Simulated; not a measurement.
Species: Hg+. Configuration: [Xe] 4f14 5d10 6s1.

Method: scalar-relativistic Kohn-Sham, PBE, spin-unpolarised, spherical densities, finite nucleus; Fermi nuclear charge, rms radius 5.4648 fm; computed with a radial shooting solver on a logarithmic mesh with Libxc functionals.

Energy parts (Ry):
| part | energy |
|---|---|
| total | -39235.1639 |
| kinetic | 44016.4934 |
| electron-nucleus | -97669.0492 |
| Hartree | 15157.4228 |
| exchange-correlation | -740.0308 |

Orbitals (lengths in bohr, moments of r in powers of bohr; r(max) is where P^2 peaks):
| orbital | occ. | eigenvalue (Ry) | r(max) | <r^4> |
|---|---|---|---|---|
| 1s | 2 | -6111.031 | 0.01023 | 3.995e-07 |
| 2s | 2 | -1083.701 | 0.05915 | 0.00005825 |
| 2p | 6 | -934.9271 | 0.04906 | 0.00004760 |
| 3s | 2 | -257.6771 | 0.1668 | 0.002100 |
| 3p | 6 | -214.6679 | 0.1664 | 0.002319 |
| 3d | 10 | -169.3270 | 0.1355 | 0.001782 |
| 4s | 2 | -57.17062 | 0.3757 | 0.04667 |
| 4p | 6 | -43.06342 | 0.3958 | 0.06248 |
| 4d | 10 | -26.29803 | 0.4028 | 0.08567 |
| 4f | 14 | -7.71305 | 0.3666 | 0.1597 |
| 5s | 2 | -9.34660 | 0.8277 | 1.208 |
| 5p | 6 | -5.55870 | 0.9284 | 2.258 |
| 5d | 10 | -1.38510 | 1.162 | 12.13 |
| 6s | 1 | -1.08073 | 2.140 | 80.08 |

The highest occupied level is 6s at -14.704 eV. The electron density at the nucleus is 2.5e+06 e/bohr^3 (large components only).

The run behind this took 0.2 s of wall time on one thread (processor not recorded).
